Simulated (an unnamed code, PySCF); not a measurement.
Members of the series SiXY, Y = amino; each row names its spin state. All species are isolated molecules in the gas phase. One relaxed conformer stands for each flexible species; it need not be the lowest. Strings in code marks are SMILES.

Quantity: adiabatic spin-state energy, in kcal/mol. For a triplet the (2e,2o) space is a single restricted open-shell determinant. The restricted reference of `N[Si][SiH3]` and `N[Si][AlH2]` is unstable towards unrestricted orbitals.

Level 1: frozen-core fic-MRCISD+Q@CASSCF(2e,2o)/cc-pVTZ // PBE0-D3(BJ)/def2-TZVP (unnamed code)
Level 2: PBE-D3(BJ)/def2-TZVP // PBE0-D3(BJ)/def2-TZVP (PySCF)
Level 3: PBE/cc-pVTZ // PBE0-D3(BJ)/def2-TZVP (unnamed code)
Level 4: PBE0/cc-pVTZ // PBE0-D3(BJ)/def2-TZVP (unnamed code)

| species | level 1 | level 2 | level 3 | level 4 |
|---|---|---|---|---|
| `N[Si]S`: multiplicity 3 minus multiplicity 1 | 51.7 | 47.4 | 47.5 | 46.6 |
| `N#C[Si]N`: multiplicity 3 minus multiplicity 1 | 48.6 | 41.9 | 42.1 | 41.5 |
| `N[Si][SiH3]`: multiplicity 3 minus multiplicity 1 | 32.3 | 28.8 | 29.0 | 27.5 |
| `N[SiH]`: multiplicity 3 minus multiplicity 1 | 41.6 | 37.2 | 37.4 | 36.2 |
| `C#C[Si]N`: multiplicity 3 minus multiplicity 1 | 47.4 | 40.8 | 41.0 | 40.3 |
| `[C-]#[N+][Si]N`: multiplicity 3 minus multiplicity 1 | 55.9 | 49.5 | 49.7 | 49.4 |
| `N[Si][AlH2]`: multiplicity 3 minus multiplicity 1 | 18.2 | 13.5 | 13.7 | 12.6 |
| `N[Si]N`: multiplicity 3 minus multiplicity 1 | 57.6 | 52.7 | 52.7 | 52.1 |
